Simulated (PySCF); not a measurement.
H3O4P. Atoms are numbered in the order given.

```xyz
8

O     -0.7699     1.2214     0.5975
P      0.0000     0.0000    -0.1192
O      0.0000     0.0000    -1.5996
O      1.4428     0.0561     0.5975
O     -0.6728    -1.2775     0.5975
H     -1.5436     1.4926     0.0817
H      2.0645     0.5905     0.0817
H     -0.5208    -2.0831     0.0817
```
Charge 0, spin multiplicity 1.

Geometry optimised at B3LYP-D3(BJ)/def2-SVP. The values are those of a single conformer.

These are r2SCAN/def2-TZVP run with PySCF values and carry that method's errors.

Atomic charges (e):

```json
[
 {"atom": "O1", "Löwdin": "-0.13", "meta-Löwdin": "-0.70", "IAO": "…", "Mulliken": "-0.46"},
 {"atom": "P2", "Löwdin": "0.09", "meta-Löwdin": "1.82", "IAO": "…", "Mulliken": "0.88"},
 {"atom": "O3", "Löwdin": "-0.28", "meta-Löwdin": "-0.84", "IAO": "…", "Mulliken": "-0.54"},
 {"atom": "O4", "Löwdin": "-0.13", "meta-Löwdin": "-0.70", "IAO": "…", "Mulliken": "-0.46"},
 {"atom": "O5", "Löwdin": "-0.13", "meta-Löwdin": "-0.70", "IAO": "…", "Mulliken": "-0.46"},
 {"atom": "H6", "Löwdin": "0.19", "meta-Löwdin": "0.37", "IAO": "…", "Mulliken": "0.35"},
 {"atom": "H7", "Löwdin": "0.19", "meta-Löwdin": "0.37", "IAO": "…", "Mulliken": "0.35"},
 {"atom": "H8", "Löwdin": "0.19", "meta-Löwdin": "0.37", "IAO": "…", "Mulliken": "0.35"}
]
```

Question: What belongs in the gaps? (Estimate from the structure and the level; the computed values follow.)

Answer: 
- O1, IAO: -0.76
- P2, IAO: 2.03
- O3, IAO: -0.92
- O4, IAO: -0.76
- O5, IAO: -0.76
- H6, IAO: 0.39
- H7, IAO: 0.39
- H8, IAO: 0.39

Computed Mayer and Wiberg (Löwdin basis) orders of the bonds:
```tsv
bond	Mayer	Wiberg
O1–P2	1.19	1.59
P2–O3	2.03	2.47
P2–O4	1.19	1.59
P2–O5	1.19	1.59
O1–H6	0.86	1.01
O4–H7	0.86	1.01
O5–H8	0.86	1.01
```
